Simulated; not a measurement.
Reactions of C12H24 (`C=CCCCCCCCCCC`).

Program: an electronic-structure code. Geometries: PBE0-D4/def2-TZVP. ΔE: electronic, gas phase. CBS: MP2 limit from def2 TZ/QZ plus the TZ coupled-cluster correction, frozen cores. This one scheme is used for every species. Each species was taken in one conformer, which may not be the lowest.

```tsv
reaction	MP2/CBS(def2) (kJ/mol)
`C=CCCCCCCCCCC` + `CCCCS` → `CCCCSCCCC` + `C=CCCCCCC`	-5
`C=CCCCCCCCCCC` + `N[SiH3]` → `C=CCN[SiH3]` + `CCCCCCCCC`	44
`C=CCCCCCCCCCC` + H₂O → `CCCCCCCCO` + `C=CCC`	56
`C=CCCCCCCCCCC` + `CCl` → `CCCCCCCCCl` + `C=CCCC`	-15
`C=CCCCCCCCCCC` + `BN[SiH3]` → `BN([SiH3])CC=C` + `CCCCCCCCC`	35
`C=CCCCCCCCCCC` + propene → `C=CCCCCCC` + `C=CCCCCC`	-3
`C=CCCCCCCCCCC` + ethane → `C=CCCCCCC` + `CCCCCC`	1
`C=CCCCCCCCCCC` + `CO[SiH3]` → `CCCO[SiH3]` + `C=CCCCCCCCC`	-4
`C=CCCCCCCCCCC` + `NN` → `CCNN` + `C=CCCCCCCCC`	27
`C=CCCCCCCCCCC` + `CCCCO` → `CCCCOCCCC` + `C=CCCCCCC`	39
```

Q: Give the CCSD(T)/CBS values in the same order. (Estimate.)

A: the program gave: -2, 40, 46, -17, 33, -2, 0, -5, 25, 32 kJ/mol.

Largest T1 diagnostic: 0.012, for `BN[SiH3]`.

Wall-clock times of runs on species here: PBE0-D4/def2-TZVP vibrational analysis (14 runs), 0.8 s to 4.7 min each. They ran on 2 to 4 threads of various AMD EPYC and Arm Neoverse processors (where recorded). Some shared hosts; development build.
